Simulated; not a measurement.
The gradient vanishes at this geometry of ClH5O2Si2 (drawn as O[Si](O)([SiH3])Cl) (point group C1).

```xyz
10

O     -0.4116     0.2630     1.8924
Si     0.0941     0.5529     0.3731
O      1.7042     0.8542     0.4108
Si    -0.5255    -1.2759    -0.9363
Cl    -0.8065     2.2545    -0.3993
H     -0.1525     0.8773     2.5833
H      2.0575     1.4591    -0.2437
H     -2.0028    -1.4298    -0.9291
H      0.1085    -2.5174    -0.4206
H     -0.0655    -1.0380    -2.3305
```
Charge 0, spin multiplicity 1.

Is this stationary point a minimum or a saddle point for PBE0/def2-TZVP, restricted? Give the evidence from the Hessian.

Minimum. Vibrational wavenumbers (cm⁻¹): 97, 105, 140, 193, 199, 254, 265, 341, 438, 506, 521, 558 (the lowest ones).
